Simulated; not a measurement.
Calculated with an electronic-structure code (gas phase, PBE0-D4/def2-TZVP geometries, no zero-point term in ΔE). CCSD(T)/CBS is the MP2 limit (def2-TZVPP, def2-QZVPP) plus CCSD(T) − MP2 in def2-TZVPP, frozen cores. This one scheme is used for every species. Functionals use def2-TZVPP. B3LYP here is the variant with VWN-RPA as its local correlation; programs differ in this. Elements past krypton have def2 core potentials. For In outer-core shells are correlated without core-valence functions, which leaves a few kJ/mol of doubt a bond. Each species was taken in one conformer, which may not be the lowest.

Consider the ligand exchange at the In–N bond: `[NH2][InH][Cl]` + CH₃OH → `C[O][InH][Cl]` + NH₃.

`[NH2][InH][Cl]`:

Z-matrix (Å, degrees):
```
N
In 1 1.995
H 1 1.008 2 118.5
H 1 1.007 2 121.6 3 -144.3
Cl 2 2.339 1 109.2 3 -17.1
H 2 1.693 1 131.5 3 168.1
```

CH₃OH:

Z-matrix (Å, degrees):
```
C
O 1 1.409
H 1 1.097 2 112.4
H 1 1.090 2 107.0 3 -118.5
H 1 1.097 2 112.4 3 123.0
H 2 0.959 1 108.5 3 -61.6
```

`C[O][InH][Cl]`:

Cartesian coordinates in Å:
```
C -0.410 0.993 0.762
O -0.931 -0.057 -0.015
In 0.169 -1.339 -1.015
Cl 2.432 -0.860 -0.721
H 0.686 1.037 0.762
H -0.785 1.952 0.385
H -0.743 0.885 1.800
H -0.417 -2.611 -1.957
```

NH₃:

Cartesian coordinates in Å:
```
N -0.025 0.150 0.238
H -0.076 -0.846 0.413
H -0.757 0.372 -0.427
H 0.858 0.325 -0.224
```

(1) Is it downhill or uphill in electronic energy at CCSD(T)/CBS, and by how much? (Best estimate.)

(2) What do these levels give: PBE-D4, BLYP-D4, B3LYP-D4, LC-ωPBE, CCSD/def2-TZVPP, SCS-MP2/def2-QZVPP? (An estimate is asked.)

Largest T1 diagnostic among the species: 0.016.

Answers

(1) The program gave: Downhill: ΔE = -4.0 kcal/mol.

(2) Computed: PBE-D4 -4.5, BLYP-D4 -5.6, B3LYP-D4 -4.5, LC-ωPBE -2.6, CCSD/def2-TZVPP -3.2, SCS-MP2/def2-QZVPP -3.7 kcal/mol.

From BLYP to BHLYP (50 % exact exchange), in def2-TZVPP and without D4, ΔE moves by +1.7 kcal/mol. In def2-TZVPP, CCSD(T) changes the Hartree–Fock value by −1.2 kcal/mol (the triples alone add −0.5 kcal/mol) and MP2 changes it by −1.0 kcal/mol. At CCSD(T), def2-SVP lies −1.1 kcal/mol from the extrapolated value and def2-TZVPP +0.3 kcal/mol.

Wall-clock times of runs on species here (4 to 8 atoms): BLYP-D4/def2-TZVPP single point (4 runs), 0.46 to 3.6 s each; CCSD(T)/def2-SVP single point (4 runs), 0.51 to 6.5 s each; PBE0-D4/def2-TZVPP single point (4 runs), 0.46 to 4.5 s each; MP2/def2-QZVPP single point (2 runs), 19 to 21 s each; CCSD(T)/def2-TZVPP single point (4 runs), 1.6 s to 2.6 min each; PBE0-D4/def2-TZVP vibrational analysis (4 runs), 7.5 s to 2.7 min each. They ran on 2 to 4 threads of AMD EPYC 7R13 (where recorded). Some hosts were shared with other jobs. The program was a development build.
